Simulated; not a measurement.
Reactions of CH4OSiTe, SMILES `[TeH]C1O[SiH2]1`.

Computed with an electronic-structure code on PBE0-D4/def2-TZVP structures; ΔE is electronic, products minus reactants. CBS: MP2 limit from def2 TZ/QZ plus the TZ coupled-cluster correction, frozen cores. This one scheme is used for every species. DFT in def2-TZVPP. Elements past krypton have def2 core potentials. For Br, Te outer-core shells are correlated without core-valence functions, which leaves a few kJ/mol of doubt a bond. Scalar relativity is left out up to krypton. One conformer a species, not always the lowest.

| reaction | ωB97X-V (kcal/mol) | B2PLYP (kcal/mol) | CCSD/CBS(def2) (kcal/mol) | PBE0-D4 (kcal/mol) | CCSD(T)/CBS(def2) (kcal/mol) |
| --- | --- | --- | --- | --- | --- |
| `[TeH]C1O[SiH2]1` + `[SiH3]C(Cl)Br` → `[SiH3]C(Cl)[TeH]` + `BrC1O[SiH2]1` | -2.6 | -2.4 | -2.3 | -3.0 | -2.4 |
| `[TeH]C1O[SiH2]1` + `FCCl` → `FC[TeH]` + `ClC1O[SiH2]1` | 1.8 | 2.0 | 2.6 | 1.9 | 2.7 |
| `[TeH]C1O[SiH2]1` + `SBCl` → `ClB[TeH]` + `SC1O[SiH2]1` | 6.5 | 6.9 | 7.0 | 6.1 | 7.1 |
| `[TeH]C1O[SiH2]1` + H₂S → `SC1O[SiH2]1` + H₂Te | 0.2 | 1.2 | 2.3 | 0.5 | 2.8 |
| `[TeH]C1O[SiH2]1` + `[SiH3][CH2][AlH][Br]` → `[SiH3][CH2][AlH][TeH]` + `BrC1O[SiH2]1` | 14.6 | 15.0 | 15.9 | 13.0 | 15.6 |
| `[TeH]C1O[SiH2]1` + `CNCF` → `CNC[TeH]` + `FC1O[SiH2]1` | 6.4 | 7.0 | 6.8 | 6.1 | 7.0 |

Largest T1 diagnostic: 0.015, for `FC1O[SiH2]1`.

Wall times of runs on species here (3 to 11 atoms): PBE0-D4/def2-TZVPP single point (17 runs), 0.25 to 4.1 s each; PBE0-D4/def2-TZVP vibrational analysis (12 runs), 1.5 s to 2.3 min each. They ran on 2 to 4 threads of various AMD EPYC, Arm Neoverse and Intel Xeon processors (where recorded). Some hosts were shared, and the program was a development build.
